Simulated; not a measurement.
Calculated with an electronic-structure code (gas phase, PBE0-D4/def2-TZVP geometries, no zero-point term in ΔE). CCSD(T)/CBS adds triple-zeta CCSD(T) − MP2 to the extrapolated MP2 energy (def2 sets, frozen cores). DFT in def2-TZVPP. B3LYP here is the variant with VWN-RPA as its local correlation; programs differ in this. One conformer a species, not always the lowest.

`CC[SiH](O)F` + `C=CC(=O)O` → `C=CC(=O)OCC` + `O[SiH2]F`  (substitution at a C–Si bond)

`CC[SiH](O)F`:

```xyz
12

C    -0.972   -0.736    0.976
C     0.244    0.169    0.783
Si    0.418    0.816   -0.949
O     0.586   -0.369   -2.064
F     1.703    1.771   -0.978
H    -1.052   -1.084    2.009
H    -0.920   -1.617    0.333
H    -1.901   -0.213    0.734
H     1.167   -0.359    1.051
H     0.193    1.032    1.457
H    -0.747    1.607   -1.401
H     1.282   -1.018   -1.950
```

`C=CC(=O)O`:

Z-matrix (Å, degrees):
```
C
C 1 1.327
H 1 1.084 2 121.1
H 1 1.083 2 121.2 3 -180.0
C 2 1.474 1 124.1 3 180.0
H 2 1.083 1 122.2 3 -0.0
O 5 1.345 2 113.8 1 0.0
O 5 1.204 2 123.7 1 -180.0
H 7 0.967 5 106.1 2 -180.0
```

`C=CC(=O)OCC`:

Cartesian coordinates in Å:
```
C 2.236 -1.920 -0.939
C 1.847 -0.810 -0.328
C 0.428 -0.613 0.043
O -0.461 -1.398 -0.163
O 0.263 0.569 0.652
C -1.073 0.893 1.056
C -1.860 1.503 -0.079
H 1.513 -2.694 -1.172
H 3.270 -2.081 -1.218
H 2.536 -0.012 -0.078
H -1.558 -0.010 1.429
H -0.947 1.600 1.877
H -1.991 0.783 -0.888
H -2.849 1.802 0.277
H -1.354 2.388 -0.470
```

`O[SiH2]F`:

```xyz
6

O     0.786   -0.063   -0.999
Si   -0.165    0.197    0.299
F     0.198   -0.811    1.482
H     0.651   -0.852   -1.525
H     0.124    1.568    0.757
H    -1.594   -0.039   -0.014
```

```
             level  ΔE (kcal/mol)  difference from CCSD(T)/CBS
           PBE0-D4           17.4                          0.9
          B3LYP-D4           15.8                         -0.7
           ωB97X-V           15.6                         -0.9
            r2SCAN           16.7                          0.2
              PBE0           17.4                          0.9
             B3LYP           15.5                         -1.0
     HF/def2-TZVPP           14.2                         -2.3
    MP2/def2-TZVPP           16.7                          0.2
   CCSD/def2-TZVPP           16.0                         -0.5
SCS-MP2/def2-QZVPP           15.9                         -0.6
       CCSD(T)/CBS           16.5                            0
```

Largest T1 diagnostic among the species: 0.015.

In def2-TZVPP, CCSD(T) changes the Hartree–Fock value by +1.6 kcal/mol (the triples alone add −0.2 kcal/mol) and MP2 changes it by +2.5 kcal/mol.

CCSD(T)/CBS has its own doubt, a few kJ/mol and more with outer-core shells, so smaller differences from it don't rank the levels.

Wall times of runs on species here (6 to 15 atoms): PBE0-D4/def2-TZVPP single point (4 runs), 0.65 to 3.1 s each on 2 to 4 threads, plus one NVIDIA H100 GPU for one of the runs; B3LYP-D4/def2-TZVPP single point (4 runs), 1 to 4.6 s each on 2 to 4 threads, plus one NVIDIA H100 GPU for one of the runs; wB97X-V/def2-TZVPP single point (4 runs), 1.6 to 8 s each on 2 to 4 threads, plus one NVIDIA H100 GPU for one of the runs; PBE0-D4/def2-TZVP relaxation (4 runs), 5.5 to 27 s each on 2 to 4 threads, plus one NVIDIA H100 GPU for one of the runs; CCSD(T)/def2-TZVPP single point (4 runs), 8.5 s to 3.8 min each on 2 to 4 threads, plus one NVIDIA H100 GPU for one of the runs; PBE0-D4/def2-TZVP vibrational analysis (3 runs), 27 s to 2.9 min each on 2 to 4 threads. They ran on various AMD EPYC and Arm Neoverse processors (where recorded). Some hosts and some GPUs were shared, and the program was a development build.
